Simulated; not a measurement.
Cartesian coordinates in Å:
```
C -0.624 0.492 -1.474
O 0.072 0.781 -0.291
B 0.325 -0.126 0.697
N 1.034 0.321 1.822
S -0.191 -1.893 0.669
H -1.648 0.160 -1.269
H -0.672 1.409 -2.063
H -0.112 -0.273 -2.067
H 1.273 -0.263 2.602
H 1.342 1.274 1.898
H -0.798 -1.882 -0.525
```

Charge 0, multiplicity 1.

Question: List the B3LYP/def2-TZVPP orbital energies in eV. (Best estimate.)

Answer: the program gave: Occupied: -2417.47, -520.74, -389.15, -278.25, -215.52, -184.58, -160.08, -159.97, -159.89, -28.24, -23.57, -19.81, -19.13, -14.71, -14.00, -13.25, -12.67, -12.09, -11.04, -9.66, -9.40, -8.39, -7.60, -6.82. Lowest empty: 0.33, 1.12, 1.20, 1.32, 2.08, 2.37, 2.68, 3.14.

B3LYP here is the variant with VWN-RPA as its local correlation; programs differ in this.
